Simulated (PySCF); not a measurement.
Spin–spin coupling constants

Cartesian coordinates in Å; atom numbers follow the order of the lines, from 1:
```xyz
12

Cu    0.0678   -0.3432   -0.8719
N     0.0751   -0.4378    0.9502
C     0.0722   -0.4907    2.1055
C     0.0671   -0.5592    3.5507
H     0.0510   -1.6100    3.8751
H    -0.8237   -0.0518    3.9489
H     0.9668   -0.0735    3.9560
O     0.0679   -0.3637   -2.6507
C    -0.0739    0.7104   -3.4893
H    -1.0344    1.2681   -3.3722
H    -0.0497    0.3878   -4.5545
H     0.7293    1.4810   -3.3967
```

Couplings: PBE/pcJ-1 (pcSseg-1 on Cu) (spin–dipole term only in couplings to heteroatoms) in PySCF 2.14.0 with density-fitted response routines, geometry PBE0-D3(BJ)/def2-SVP; gas phase, one conformer, non-relativistic. Couplings are averaged over pairs made equivalent by symmetry, fast rotation or ring inversion, so a value needn't be that of the named pair in this geometry, while other rotamers aren't included; one pair stands for each set, and the list holds those of at least 0.8 Hz over up to four bonds, among pairs with at least one N or C or H atom (others weren't computed).

Isotopes: 13C, 1H, 15N, 17O. Couplings to quadrupolar nuclei such as 17O and 33S are rarely resolved in practice.

| pair | bonds | J (Hz) |
| --- | --- | --- |
| N2, C3 | 1 | ? |
| C3, C4 | 1 | 65.8 |
| C4, H5 | 1 | ? |
| O8, C9 | 1 | 28.5 |
| C9, H10 | 1 | 125.1 |
| N2, C4 | 2 | ? |
| N2, O8 | 2 | 1.7 |
| C3, H5 | 2 | -9.0 |
| H5, H6 | 2 | -16.3 |
| O8, H10 | 2 | ? |
| H10, H11 | 2 | -9.8 |
| N2, H5 | 3 | -1.6 |
| C3, O8 | 3 | -3.1 |

**Question.** Estimate the withheld couplings, with signs.

**Answer.** 
- 1J(N2,C3) = -35.4 Hz (bond length 1.157 Å)
- 1J(C4,H5) = 131.6 Hz (bond length 1.100 Å)
- 2J(N2,C4) = 1.0 Hz (angle at C3 180°)
- 2J(O8,H10) = -6.5 Hz (mean over equivalent pairs that range from -14.0 to -2.7 Hz in this conformer)

Timing: the PBE/pcJ-1 Cu:pcSseg-1 indirect spin-spin coupling run behind this (12 atoms in its input) took 41 s of wall time on one thread of Arm Neoverse V2, with a peak memory of 0.86 GiB. The host was shared, so the time is rough.
